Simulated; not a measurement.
Reactions of CH5ClMoN2, SMILES `[CH3][Mo](=[NH])(=[NH])[Cl]`.

Calculated with an electronic-structure code (gas phase, PBE0-D4/def2-TZVP geometries, no zero-point term in ΔE). CCSD(T)/CBS is the MP2 limit (def2-TZVPP, def2-QZVPP) plus CCSD(T) − MP2 in def2-TZVPP, frozen cores. This one scheme is used for every species. Elements past krypton have def2 core potentials. For Mo outer-core shells are correlated without core-valence functions, which leaves a few kJ/mol of doubt a bond. Each species was taken in one conformer, which may not be the lowest.

Question: Order these by ΔE at CCSD(T)/CBS, lowest first. (An estimate is asked.)
A. `[CH3][Mo](=[NH])(=[NH])[Cl]` + NH₃ → `[NH]=[Mo](=[NH])([NH2])[Cl]` + CH₄
B. `[CH3][Mo](=[NH])(=[NH])[Cl]` + H₂O → `[NH]=[Mo](=[NH])([OH])[Cl]` + CH₄
C. `[CH3][Mo](=[NH])(=[NH])[Cl]` + HCl → `[NH]=[Mo](=[NH])([Cl])[Cl]` + CH₄
D. `[CH3][Mo](=[NH])(=[NH])[Cl]` + H₂O → `[CH3][Mo](=[NH])(=[NH])[OH]` + HCl
E. `[CH3][Mo](=[NH])(=[NH])[Cl]` + H–F → `[CH3][Mo](=[NH])(=[NH])[F]` + HCl
F. `[CH3][Mo](=[NH])(=[NH])[Cl]` + H–F → `[NH]=[Mo](=[NH])([F])[Cl]` + CH₄

Answer: C (-137.0 kJ/mol), F (-113.5 kJ/mol), B (-88.9 kJ/mol), A (-73.8 kJ/mol), E (+22.8 kJ/mol), D (+53.8 kJ/mol).

Largest T1 diagnostic: 0.022, for `[CH3][Mo](=[NH])(=[NH])[OH]`.

Wall times of runs on species here (2 to 11 atoms): CCSD(T)/def2-QZVPP single point (5 runs), 0.75 to 10 s each on 2 threads; CCSD(T)/def2-TZVPP single point (12 runs), 0.25 s to 6.2 min each on 2 to 4 threads. They ran on various AMD EPYC, Arm Neoverse and Intel Xeon processors (where recorded). Some hosts were shared with other jobs. The program was a development build.
